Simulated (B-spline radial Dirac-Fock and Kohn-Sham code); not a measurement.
## Form factor and incoherent scattering function of At⁺

System: the At⁺ ion, [Xe] 4f14 5d10 6s2 6p4, inside a Watson sphere of charge -1 and radius 2.4 Å (a model of the Madelung potential; inside it an electron's potential energy is raised by 6.0 eV).

Input of the calculation (task.json; shells as n, l, electrons):

```json
{"items": [{
  "Z": 85,
  "q": 1,
  "cfg": [[1, 0, 2], [2, 0, 2], [2, 1, 6], [3, 0, 2], [3, 1, 6], [3, 2, 10], [4, 0, 2], [4, 1, 6], [4, 2, 10], [4, 3, 14], [5, 0, 2], [5, 1, 6], [5, 2, 10], [6, 0, 2], [6, 1, 4]],
  "A": 210,
  "rrms": 5.5391,
  "watson": [-1, 2.4],
  "do": ["scatter"],
  "s": [0.0, 0.04, 0.05, 0.06, 0.07, 0.09, 0.11, 0.14, 0.17, 0.22, 0.27, 0.33, 0.41, 0.5, 0.62, 0.77, 0.95, 1.17, 1.44, 1.78, 2.21, 2.73, 3.37],
  "pz": [0, 0.1, 0.2, 0.3, 0.4, 0.5, 0.6, 0.8, 1.0, 1.2, 1.4, 1.6, 1.8, 2.0, 2.5, 3.0, 4.0, 5.0, 7.0, 10.0, 15.0, 20.0, 30.0, 40.0, 60.0, 100.0],
  "hv_scatter": [1000, 2000, 5000, 10000, 17479.3, 20000, 200000, 1000000]
}]}
```

Command: `python xray_run.py task.json out`

Level of theory: Dirac-Fock orbitals of the configuration average with a finite nucleus; a radial B-spline solver. f₀ is the Fourier transform of the spherical electron density, S the Waller-Hartree incoherent function, and s = sin θ/λ.

| s (Å⁻¹) | f₀ | S |
| --- | --- | --- |
| 0 | 84.000 | 0.000 |
| 0.04 | 83.254 | 0.817 |
| 0.05 | 82.849 | 1.242 |
| 0.06 | 82.367 | 1.732 |
| 0.07 | 81.815 | 2.272 |
| 0.09 | 80.534 | 3.457 |
| 0.11 | 79.068 | 4.712 |
| 0.14 | 76.652 | 6.615 |
| 0.17 | 74.124 | 8.474 |
| 0.22 | 69.948 | 11.393 |
| 0.27 | 66.006 | 14.034 |
| 0.33 | 61.637 | 16.868 |
| 0.41 | 56.350 | 20.331 |
| 0.5 | 51.065 | 24.030 |
| 0.62 | 45.066 | 28.653 |
| 0.77 | 39.030 | 33.801 |
| 0.95 | 33.275 | 38.847 |
| 1.17 | 27.597 | 43.640 |
| 1.44 | 22.219 | 48.479 |
| 1.78 | 17.755 | 53.706 |
| 2.21 | 14.634 | 59.258 |
| 2.73 | 12.225 | 64.341 |
| 3.37 | 9.606 | 68.557 |

f₀ starts at the number of electrons, 84, and has fallen to half at s ≈ 0.70 Å⁻¹. The sum of ⟨r²⟩ over the electrons is 64.69 bohr².
